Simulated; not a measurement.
Reactions of C$_{3}$H$_{5}$N, SMILES `CC1=CN1`.

Computed with an electronic-structure code on PBE0-D4/def2-TZVP structures; ΔE is electronic, products minus reactants. CCSD(T)/CBS adds triple-zeta CCSD(T) − MP2 to the extrapolated MP2 energy (def2 sets, frozen cores). This one scheme is used for every species, atoms too. Functionals use def2-TZVPP. B3LYP here is the variant with VWN-RPA as its local correlation; programs differ in this. Open shells (•) are unrestricted, without spin–orbit coupling. Spin–orbit coupling would lower the free atoms: a little for C. One conformer a species, not always the lowest.

| reaction | PBE0-D4 (kJ/mol) | B3LYP-D4 (kJ/mol) | CCSD(T)/CBS(def2) (kJ/mol) |
| --- | --- | --- | --- |
| `CC1=CN1` + `CO[SiH](N)F` → `CN[SiH](F)OC` + `C1=CN1` | 74 | 71 | 70 |
| `CC1=CN1` + `N[Si]S` → `CS[Si]N` + `C1=CN1` | 48 | 47 | 44 |
| `CC1=CN1` + SiH₄ → `[SiH3]C1=CN1` + CH₄ | -43 | -47 | -48 |
| `CC1=CN1` → `C1=CN1` + `[CH2]` (triplet) | 469 | 463 | 466 |
| `CC1=CN1` → `CN1C=C1` | 55 | 52 | 49 |
| `CC1=CN1` → 3 C• + 5 H• + N• | 3545 | 3514 | 3494 |
| `CC1=CN1` → `C=C=NC` | -174 | -193 | -169 |
| `CC1=CN1` + NH₃ → `NC1=CN1` + CH₄ | -1 | -2 | 15 |

Largest T1 diagnostic: 0.015, for `NC1=CN1`.

Wall-clock times of runs on species here: PBE0-D4/def2-TZVP vibrational analysis (13 runs), 1.7 s to 4.6 min each. They ran on 2 to 4 threads of various AMD EPYC, Arm Neoverse and Intel Xeon processors (where recorded). Some shared hosts; development build.
